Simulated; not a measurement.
Values are calculated unless marked as measured or tabulated.
Species: Si2+. Configuration: [He] 2s1.5 2p6 3s2 4f0.5 (fractional occupations, a model configuration). Code: a radial shooting solver on a logarithmic mesh with Libxc functionals. Model: non-relativistic Kohn-Sham, PBE, spin-polarised, spherical densities, point nucleus; open shells are filled with parallel spins first.

Local quantities along the radius. ELF = 1/(1 + alpha^2) is the electron localisation function; alpha = (tau - tau_W)/tau_unif compares the Pauli kinetic energy density with that of the uniform gas (summed over spins).

```
   r/bohr * ELF (the largest magnitude, 1, reaches the edge; | marks zero)
 0.003592 |                                                      *
 0.004715 |                                                      *
 0.006239 |                                                      *
 0.008189 |                                                      *
  0.01075 |                                                      *
  0.01411 |                                                      *
  0.01867 |                                                      *
   0.0245 |                                                      *
  0.03216 |                                                      *
  0.04255 |                                                      *
  0.05585 |                                                      *
  0.07331 |                                                     *
  0.09623 |                                                  *
   0.1273 |                                  *
   0.1671 |              *
   0.2194 |             *
   0.2903 |                            *
    0.381 |                                          *
   0.5001 |                                             *
   0.6564 |                                         *
   0.8685 |                  *
     1.14 |    *
    1.496 |                       *
     1.98 |                                                    *
    2.599 |                                    *
    3.411 |*
    4.477 *
    5.924 |*
    7.776 *
    10.21 *
     13.5 *
```

On this mesh the ELF has minima near r = 0.19, 1.1 bohr, which separate the shells, and maxima near 0.50 (0.84), 2.0 (0.96).

Time and hardware: the calculation behind this took 0.13 s of wall time on one thread of Arm Neoverse V2. The host was shared with other jobs, which can slow a run.
